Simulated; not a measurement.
C4H7ClSi, SMILES [SiH3][C@@H]1C=C(Cl)C1.

The structure is a stationary point at B3LYP-D3(BJ)/def2-SVP. The structure was generated by enumeration; whether it is a known compound was not checked.

Two levels are set side by side: PBE/def2-SVPD and ωB97X-V/def2-SVPD. Energy differences of separate SCF runs at the same geometry; the states with an electron removed or added have multiplicity 2 and 2. Differences are taken from unrounded values.

```
quantity                           ωB97X-V
---------------------------------  -------
vertical ionisation energy (eV)       9.11
vertical singlet–triplet gap (eV)     4.13
```

**Question.** What does PBE give, and how far is it from ωB97X-V? (The exact figures need the calculation; the answer reports its results.)

**Answer.** 
| quantity | PBE | PBE minus ωB97X-V |
|---|---|---|
| vertical ionisation energy (eV) | 8.81 | -0.31 |
| vertical singlet–triplet gap (eV) | 4.01 | -0.12 |
